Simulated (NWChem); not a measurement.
Molecule: AlH$_{3}$SF$_{2}$; SMILES of its parts S.[F][AlH][F]

```xyz
7

Al    -0.4916     0.7997     0.0000
H     -2.0549     0.9667     0.0000
F      0.3744     1.0583     1.4111
F      0.3744     1.0583    -1.4111
S     -0.0061    -1.7115     0.0000
H      0.9017    -1.5143     0.9841
H      0.9017    -1.5143    -0.9841
```
Atoms are numbered in this order, from 1.

All runs: NWChem. Pople sets run with spherical d functions. All runs use the structure optimised with PBE0/def2-SVP. Hybrids' shares of exact exchange are those that their runs print; pure functionals count as 0. The functionals differ in more than this share.

| row | share of exact exchange | highest occupied level (eV) |
|---|---|---|
| PBE/6-31G* | 0.00 | -7.22 |
| PW91/6-31G* | 0.00 | -7.28 |
| B3LYP/6-31G* | 0.20 | -8.44 |
| B97-2/6-31G* | 0.21 | -8.46 |
| BHandHLYP/6-31G* | 0.50 | -10.02 |
| Hartree-Fock/6-31G* | 1.00 | withheld |

**Question.** Fit a straight line of the last column on the one before it, predict the withheld value, and compare with the run.

**Answer.** 
1. Means of the 5 shown rows: x = 0.182, y = -8.284. Slope Σ(x − x̄)(y − ȳ)/Σ(x − x̄)² = -0.9362/0.1685 = -5.557; intercept -7.273.
2. The shown rows scatter about the line by 0.038 (root mean square); the largest residual is -0.06, at B3LYP/6-31G*.
3. At x = 1.00 (Hartree-Fock/6-31G*; beyond the shown range) the line gives -12.83.
4. The run gives -12.07, +0.76 from the line, 19.8 times the scatter.
